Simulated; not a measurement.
Born–Oppenheimer molecular dynamics of CH4Al2F2O (10 atoms, charge 0, multiplicity 1). It starts from a relaxed structure.

Level of theory: RKS PBE0/STO-3G.

| Quantity | Value |
| --- | --- |
| ensemble | NVT, Langevin thermostat |
| time step | 0.5 fs |
| steps asked | 600 |
| set temperature | 300 K |
| friction | 0.05 /fs |
| seed | 846077 |

Frames 2.5 fs apart, positions in Å, forces in eV/Å.

Velocities at 60.0 fs (Å/ps):

```
C 2.15 6.69 -1.23
Al -2.86 -2.37 0.84
O 6.26 6.37 2.14
Al -2.21 -4.16 -2.77
F 0.36 2.19 5.72
F 0.51 -6.44 -2.16
H -17.71 0.77 -14.71
H -25.05 3.89 -12.39
H -21.93 -1.60 2.13
H -1.64 -15.15 15.12
```

```xyz
10
Properties=species:S:1:pos:R:3:forces:R:3 time_fs=60.0 energy_less_start_eV=0.221 T=282
C -0.333 -1.175 -0.918 -2.04 -0.10 -1.04
Al -0.335 -0.861 0.928 -0.14 1.46 1.21
O 0.124 0.710 1.418 -0.16 -0.46 -0.65
Al 0.437 1.923 0.281 0.40 -0.39 -0.26
F 0.838 3.386 0.890 -0.16 -0.19 -0.30
F 0.581 1.615 -1.349 -0.16 0.19 0.97
H -1.387 -1.122 -1.345 1.26 -0.53 0.78
H 0.131 -0.318 -1.404 0.80 0.07 -0.32
H 0.100 -2.135 -1.216 0.09 0.29 -0.29
H -0.883 -1.663 2.062 0.11 -0.35 -0.11
10
Properties=species:S:1:pos:R:3:forces:R:3 time_fs=62.5 energy_less_start_eV=0.311 T=185
C -0.337 -1.160 -0.926 -2.74 0.36 -0.94
Al -0.343 -0.861 0.929 -0.26 1.38 1.81
O 0.138 0.721 1.419 -0.42 -1.25 -0.46
Al 0.434 1.913 0.277 0.66 0.47 -0.35
F 0.840 3.387 0.902 -0.29 -0.67 -0.55
F 0.584 1.601 -1.355 -0.19 0.20 1.01
H -1.386 -1.133 -1.371 1.15 -0.39 1.03
H 0.091 -0.291 -1.432 1.03 -0.13 -0.17
H 0.059 -2.125 -1.208 0.66 -0.15 -0.52
H -0.878 -1.694 2.106 0.40 0.18 -0.85
10
Properties=species:S:1:pos:R:3:forces:R:3 time_fs=65.0 energy_less_start_eV=0.284 T=171
C -0.343 -1.152 -0.936 0.40 1.33 0.02
Al -0.349 -0.854 0.930 -0.15 1.17 1.60
O 0.143 0.727 1.410 -0.53 -1.55 -0.17
Al 0.440 1.904 0.272 0.76 1.04 -0.32
F 0.844 3.382 0.912 -0.34 -0.89 -0.70
F 0.582 1.589 -1.356 -0.16 0.17 0.85
H -1.332 -1.173 -1.329 -1.52 -0.04 -0.25
H 0.113 -0.250 -1.438 0.19 -1.11 0.34
H 0.063 -2.104 -1.222 0.95 -0.40 -0.48
H -0.868 -1.707 2.106 0.41 0.29 -0.90
10
Properties=species:S:1:pos:R:3:forces:R:3 time_fs=67.5 energy_less_start_eV=0.191 T=246
C -0.340 -1.140 -0.947 1.32 0.13 0.37
Al -0.355 -0.843 0.935 0.31 1.05 0.62
O 0.142 0.724 1.397 -0.49 -1.26 0.06
Al 0.445 1.899 0.266 0.77 1.30 -0.13
F 0.845 3.378 0.918 -0.36 -1.01 -0.77
F 0.579 1.583 -1.356 -0.09 0.20 0.64
H -1.347 -1.190 -1.271 -1.54 0.18 -0.70
H 0.158 -0.272 -1.450 -0.38 -0.63 0.22
H 0.093 -2.090 -1.270 0.37 0.14 0.02
H -0.829 -1.698 2.081 0.10 -0.09 -0.34
10
Properties=species:S:1:pos:R:3:forces:R:3 time_fs=70.0 energy_less_start_eV=0.215 T=287
C -0.329 -1.125 -0.953 -1.74 -2.29 0.51
Al -0.364 -0.825 0.945 0.57 0.58 -0.70
O 0.138 0.712 1.382 -0.23 -0.22 0.26
Al 0.452 1.900 0.260 0.64 0.99 0.11
F 0.847 3.369 0.919 -0.30 -0.83 -0.70
F 0.577 1.579 -1.353 -0.03 0.28 0.45
H -1.420 -1.210 -1.261 1.53 0.43 -0.10
H 0.173 -0.329 -1.462 0.05 1.21 -0.63
H 0.142 -2.066 -1.306 -0.26 0.41 0.47
H -0.789 -1.695 2.049 -0.22 -0.55 0.33
10
Properties=species:S:1:pos:R:3:forces:R:3 time_fs=72.5 energy_less_start_eV=0.224 T=275
C -0.323 -1.124 -0.959 -1.43 -0.87 0.34
Al -0.374 -0.809 0.951 0.42 -0.64 -1.19
O 0.138 0.698 1.365 0.09 0.94 0.47
Al 0.464 1.901 0.256 0.50 0.68 0.38
F 0.854 3.362 0.923 -0.25 -0.70 -0.64
F 0.574 1.571 -1.348 0.02 0.34 0.22
H -1.417 -1.189 -1.255 1.53 0.12 -0.21
H 0.172 -0.322 -1.507 -0.35 0.74 0.03
H 0.177 -2.030 -1.321 -0.33 -0.24 0.40
H -0.765 -1.723 2.043 -0.20 -0.36 0.21
10
Properties=species:S:1:pos:R:3:forces:R:3 time_fs=75.0 energy_less_start_eV=0.265 T=159
C -0.326 -1.127 -0.959 1.11 1.66 0.08
Al -0.382 -0.795 0.954 0.12 -1.87 -1.22
O 0.134 0.692 1.352 0.35 1.82 0.64
Al 0.476 1.907 0.254 0.35 0.36 0.67
F 0.862 3.360 0.925 -0.20 -0.53 -0.57
F 0.573 1.563 -1.341 0.06 0.37 -0.08
H -1.352 -1.134 -1.267 -0.94 -0.53 -0.72
H 0.140 -0.270 -1.546 -0.58 -0.71 1.20
H 0.194 -2.006 -1.321 -0.21 -0.66 0.13
H -0.753 -1.772 2.033 -0.06 0.11 -0.14
10
Properties=species:S:1:pos:R:3:forces:R:3 time_fs=77.5 energy_less_start_eV=0.225 T=269
C -0.328 -1.125 -0.961 -0.65 1.31 0.38
Al -0.392 -0.790 0.949 0.05 -2.03 -1.12
O 0.126 0.699 1.343 0.26 1.54 0.85
Al 0.487 1.909 0.258 0.29 0.30 0.46
F 0.870 3.356 0.927 -0.12 -0.32 -0.48
F 0.574 1.553 -1.334 0.06 0.38 -0.13
H -1.362 -1.122 -1.307 -0.30 -0.77 -0.19
H 0.070 -0.252 -1.521 0.43 -0.31 0.60
H 0.179 -2.022 -1.290 0.01 -0.44 -0.14
H -0.735 -1.815 2.007 -0.02 0.34 -0.22
10
Properties=species:S:1:pos:R:3:forces:R:3 time_fs=80.0 energy_less_start_eV=0.254 T=201
C -0.332 -1.116 -0.964 -2.26 -0.27 0.54
Al -0.405 -0.793 0.940 0.17 -1.56 -1.02
O 0.120 0.706 1.336 0.04 0.87 1.00
Al 0.494 1.910 0.263 0.24 0.19 0.07
F 0.878 3.350 0.928 -0.04 -0.06 -0.37
F 0.571 1.541 -1.330 0.04 0.41 -0.05
H -1.390 -1.160 -1.324 0.65 -0.60 0.29
H -0.001 -0.214 -1.477 1.16 0.06 -0.19
H 0.161 -2.057 -1.252 0.05 0.62 -0.23
H -0.726 -1.854 1.961 -0.05 0.34 -0.05
10
Properties=species:S:1:pos:R:3:forces:R:3 time_fs=82.5 energy_less_start_eV=0.233 T=222
C -0.347 -1.111 -0.972 -1.75 0.40 0.76
Al -0.414 -0.800 0.927 0.29 -0.93 -1.06
O 0.118 0.705 1.333 -0.12 0.37 1.08
Al 0.498 1.911 0.273 0.19 -0.09 -0.43
F 0.887 3.344 0.928 0.04 0.25 -0.21
F 0.572 1.532 -1.324 0.02 0.47 0.14
H -1.374 -1.224 -1.335 -0.19 -0.24 0.05
H -0.021 -0.182 -1.469 0.92 -0.50 -0.09
H 0.141 -2.044 -1.230 0.71 0.15 -0.46
H -0.725 -1.864 1.925 -0.12 0.12 0.22
10
Properties=species:S:1:pos:R:3:forces:R:3 time_fs=85.0 energy_less_start_eV=0.171 T=352
C -0.374 -1.103 -0.980 -0.31 0.26 0.63
Al -0.421 -0.805 0.915 0.29 -0.56 -0.72
O 0.112 0.707 1.329 -0.33 -0.33 1.32
Al 0.498 1.907 0.287 0.22 -0.13 -1.14
F 0.895 3.332 0.927 0.14 0.62 -0.02
F 0.576 1.528 -1.316 0.05 0.49 0.30
H -1.372 -1.303 -1.347 -0.55 0.11 -0.32
H 0.017 -0.184 -1.481 0.02 -0.75 0.16
H 0.178 -2.012 -1.206 0.56 0.11 -0.32
H -0.710 -1.868 1.929 -0.10 0.17 0.11
10
Properties=species:S:1:pos:R:3:forces:R:3 time_fs=87.5 energy_less_start_eV=0.222 T=206
C -0.400 -1.089 -0.986 0.27 -2.56 0.07
Al -0.424 -0.810 0.906 0.18 -0.34 -0.22
O 0.107 0.710 1.331 -0.48 -0.90 1.42
Al 0.497 1.904 0.296 0.23 -0.16 -1.69
F 0.901 3.322 0.927 0.22 0.90 0.11
F 0.579 1.528 -1.313 0.07 0.51 0.49
H -1.391 -1.396 -1.391 0.69 0.70 0.01
H 0.042 -0.214 -1.485 -0.37 0.12 -0.22
H 0.264 -1.995 -1.195 -0.79 1.40 0.19
H -0.699 -1.868 1.949 -0.03 0.34 -0.17
```

Of the whole run (300 fs, mean temperature of the second half 326 K): A run of 0.3 ps of so small a system gives no equilibrium averages. Limits of this set-up: minimal basis.

Time of the run: 19 min on 1 thread of Arm Neoverse V1, on a shared host, peak memory 0.095 GiB.
